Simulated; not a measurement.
Reactions of BGeH6N, SMILES `N[BH][GeH3]`.

Calculated with an electronic-structure code (gas phase, PBE0-D4/def2-TZVP geometries, no zero-point term in ΔE). CBS: MP2 limit from def2 TZ/QZ plus the TZ coupled-cluster correction, frozen cores. This one scheme is used for every species. DFT in def2-TZVPP. B3LYP here is the variant with VWN-RPA as its local correlation; programs differ in this. Elements past krypton have def2 core potentials. For Ge, Te outer-core shells are correlated without core-valence functions, which leaves a few kJ/mol of doubt a bond. Scalar relativity is left out up to krypton. One conformer a species, not always the lowest.

| reaction | CCSD(T)/CBS(def2) (kcal/mol) |
| --- | --- |
| `N[BH][GeH3]` + `CO[SiH2]N` → `CO[SiH2][NH][GeH3]` + `BN` | ? |
| `N[BH][GeH3]` + `[SH][GeH3]` → `NB[S][GeH3]` + GeH₄ | ? |
| `N[BH][GeH3]` + `PS` → `NBPS` + GeH₄ | -1.9 |
| `N[BH][GeH3]` + `BO` → `B[O][GeH3]` + `BN` | -5.8 |
| `N[BH][GeH3]` + H₂Te → `[GeH3][TeH]` + `BN` | -16.3 |
| `N[BH][GeH3]` + `F[SiH]1CO1` → `F[Si]1([GeH3])CO1` + `BN` | -4.9 |
| `N[BH][GeH3]` + `NC1=C[SiH2]1` → `[GeH3][NH]C1=C[SiH2]1` + `BN` | ? |
| `N[BH][GeH3]` + `C1N[SiH2]1` → `NBC1N[SiH2]1` + GeH₄ | -4.9 |
| `N[BH][GeH3]` + H₂O → `NBO` + GeH₄ | -27.4 |
| `N[BH][GeH3]` + `CC` → `CC[BH][GeH3]` + NH₃ | 34.8 |

Question: Fill in the missing values. (Best estimate.)

Answer: Computed: `N[BH][GeH3]` + `CO[SiH2]N` → `CO[SiH2][NH][GeH3]` + `BN`: -2.5 kcal/mol; `N[BH][GeH3]` + `[SH][GeH3]` → `NB[S][GeH3]` + GeH₄: -16.9 kcal/mol; `N[BH][GeH3]` + `NC1=C[SiH2]1` → `[GeH3][NH]C1=C[SiH2]1` + `BN`: -3.5 kcal/mol.

Largest T1 diagnostic: 0.014, for `BO`.

Wall-clock times of runs on species here (3 to 14 atoms): PBE0-D4/def2-TZVPP single point (24 runs), 0.2 to 15 s each on 2 to 4 threads, plus one NVIDIA H100 GPU for one of the runs; PBE0-D4/def2-TZVP vibrational analysis (19 runs), 0.8 s to 4 min each on 2 to 4 threads. They ran on various AMD EPYC, Arm Neoverse and Intel Xeon processors (where recorded). Some hosts and some GPUs were shared, so the times are rough. The program was a development build.
